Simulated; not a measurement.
`FC[SiH2]S` + `BO` → `BO[SiH2]S` + fluoromethane  (ligand exchange at the Si–C bond)

Calculated with an electronic-structure code (gas phase, PBE0-D4/def2-TZVP geometries, no zero-point term in ΔE). CCSD(T)/CBS adds triple-zeta CCSD(T) − MP2 to the extrapolated MP2 energy (def2 sets, frozen cores). This one scheme is used for every species. Functionals use def2-TZVPP. One conformer a species, not always the lowest.

CCSD(T)/CBS gives -109.3 kJ/mol.

(1) Another level gave -109.1 kJ/mol. Which?
A. PBE0-D4/def2-TZVPP
B. LDA (SPW92)/def2-TZVPP
C. BHLYP/def2-TZVPP
D. CCSD(T)/def2-TZVPP

Largest T1 diagnostic among the species: 0.014.

Answers

(1) D. CCSD(T)/def2-TZVPP -109.1, LDA (SPW92) -91.0, PBE0-D4 -99.1, BHLYP -117.2 kJ/mol.

From r2SCAN to r2SCAN0 (25 % exact exchange), in def2-TZVPP and without D4, ΔE moves by −3.7 kJ/mol. Leaving LDA and LC-ωPBE aside and taking each functional with its dispersion term where it has one, the values, not all of them listed here, spread over 25.8 kJ/mol, from BHLYP-D4 to revPBE-D4.

CCSD(T)/CBS has its own doubt, a few kJ/mol and more with outer-core shells, so smaller differences from it don't rank the levels.

Wall-clock times of runs on species here (5 to 9 atoms): revPBE-D4/def2-TZVPP single point (4 runs), 0.55 to 2.7 s each; PBE0-D4/def2-TZVP vibrational analysis (4 runs), 7.5 s to 2.5 min each. They ran on 2 threads of Arm Neoverse V2 or Intel Xeon Platinum 8175M (where recorded). Some hosts were shared with other jobs. The program was a development build.
